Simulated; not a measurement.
Isolated molecules relaxed with PBE0-D4/def2-TZVP; ΔE leaves out vibrations. CCSD(T)/CBS adds triple-zeta CCSD(T) − MP2 to the extrapolated MP2 energy (def2 sets, frozen cores). This one scheme is used for every species. DFT in def2-TZVPP. B3LYP here is the variant with VWN-RPA as its local correlation; programs differ in this. Each species was taken in one conformer, which may not be the lowest.

Consider the substitution at a C–C bond: `FC(F)CC(F)F` + NH₃ → `NCC(F)F` + `FCF`.

`FC(F)CC(F)F`:

Cartesian coordinates in Å:
```
F -1.899 0.920 1.162
C -1.165 -0.015 0.512
F -1.856 -0.371 -0.605
C 0.167 0.570 0.124
C 1.038 -0.419 -0.606
F 2.218 0.166 -0.925
F 1.313 -1.478 0.202
H -1.091 -0.898 1.153
H 0.693 0.896 1.024
H -0.007 1.437 -0.516
H 0.590 -0.808 -1.525
```

NH₃:

Cartesian coordinates in Å:
```
N -0.108 -0.015 -0.260
H 0.624 -0.699 -0.118
H 0.295 0.895 -0.073
H -0.811 -0.180 0.451
```

`NCC(F)F`:

Cartesian coordinates in Å:
```
N 0.192 -1.357 0.518
C 0.661 -0.153 -0.123
C -0.375 0.935 -0.288
F -1.425 0.478 -1.023
F -0.873 1.298 0.926
H -0.160 -1.151 1.444
H -0.571 -1.763 -0.009
H 1.049 -0.392 -1.118
H 1.493 0.268 0.449
H 0.009 1.837 -0.776
```

`FCF`:

Cartesian coordinates in Å:
```
F 0.142 1.071 -0.740
C -0.050 -0.053 -0.014
F 0.825 -0.056 1.016
H -1.067 -0.042 0.388
H 0.150 -0.920 -0.649
```

| level | ΔE (kcal/mol) | difference from CCSD(T)/CBS |
| --- | --- | --- |
| B3LYP-D4 | 11.3 | -1.4 |
| B3LYP | 10.8 | -1.9 |
| MP2/def2-TZVPP | 12.7 | 0.0 |
| CCSD(T)/def2-TZVPP | 12.4 | -0.3 |
| HF/def2-QZVPP | 10.3 | -2.4 |
| MP2/def2-QZVPP | 12.9 | 0.2 |
| SCS-MP2/def2-QZVPP | 12.0 | -0.7 |
| HF/CBS(def2) | 10.3 | -2.4 |
| MP2/CBS(def2) | 13.0 | 0.3 |
| CCSD/CBS(def2) | 12.5 | -0.2 |
| CCSD(T)/CBS | 12.7 | 0 |

Largest T1 diagnostic among the species: 0.012.

In def2-TZVPP, CCSD(T) changes the Hartree–Fock value by +2.1 kcal/mol (the triples alone add +0.2 kcal/mol) and MP2 changes it by +2.4 kcal/mol.

CCSD(T)/CBS has its own doubt, a few kJ/mol and more with outer-core shells, so smaller differences from it don't rank the levels.

Wall-clock times of runs on species here (4 to 11 atoms): PBE0-D4/def2-TZVPP single point (4 runs), 0.45 to 1.9 s each on 2 to 4 threads; B3LYP-D4/def2-TZVPP single point (4 runs), 0.65 to 3 s each on 2 to 4 threads; PBE0-D4/def2-TZVP relaxation (4 runs), 2.4 to 15 s each on 2 to 4 threads; MP2/def2-QZVPP single point (2 runs), 11 to 16 s each on 4 threads; CCSD(T)/def2-QZVPP single point (2 runs), 10 to 17 s each on 2 threads; CCSD(T)/def2-TZVPP single point (4 runs), 1.6 s to 2.2 min each on 2 to 4 threads. They ran on various AMD EPYC and Arm Neoverse processors (where recorded). Some hosts were shared with other jobs. The program was a development build.
